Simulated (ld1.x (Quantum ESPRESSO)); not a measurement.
Pseudopotential generation for No: TM, LDA (PZ), scalar-relativistic.

```
Element                 : No
Generator               : ld1.x (Quantum ESPRESSO) 7.5
Type                    : norm-conserving Troullier–Martins (Kleinman–Bylander form)
Functional              : LDA (PZ)
Relativity              : scalar-relativistic
Frozen core             : [Xe] 4f14 5d10
Valence charge          : 24
Reference configuration : 5f14 6s2 6p6 6d0 7s2 7p0
Partial waves           : 6s (bound): rc 2.00 bohr; 6p (bound): rc 0.65 bohr; 6d (bound, empty): rc 4.00 bohr; 5f (bound): rc 1.55 bohr
Local potential         : the f channel
Core correction         : Bessel-smoothed model core, default radius (core density twice the valence density)
```

Occupied shells without a wave of their own: 7s. They enter only through the test configuration that unscreens the potential, and ld1.x also counts them in the model core charge.

All-electron outer shells of the reference configuration (LDA (PZ), scalar-relativistic, ld1.x):

```
shell  level (eV)  outermost node (bohr)  outermost maximum (bohr)
   5p     -302.31                   0.35                      0.59
   5d     -146.51                   0.36                      0.65
   6s      -64.32                   0.64                      1.09
   6p      -25.85                   0.73                      1.35
   5f       -5.94                   0.36                      0.79
   7s       -4.35                   1.45                      3.08
   7p       -0.84                   1.94                      4.95
   6d       -0.41                   0.88                      2.46
```

(1) Does the generator finish with these settings?

Answers

(1) No. ld1.x (Quantum ESPRESSO) 7.5 stopped with "run_pseudo: Errors in PS-KS equation": the pseudo-atom solver did not find the valence states with the expected number of nodes, which is the usual sign of a ghost state. The 6p radius of 0.65 bohr lies inside the outermost node of the all-electron wave at 0.73 bohr. Before that it printed "Warning: n=2, l=1 expected 0 nodes, found 1".

The run behind this lasted 1.8 s of wall time on one thread (processor not recorded).
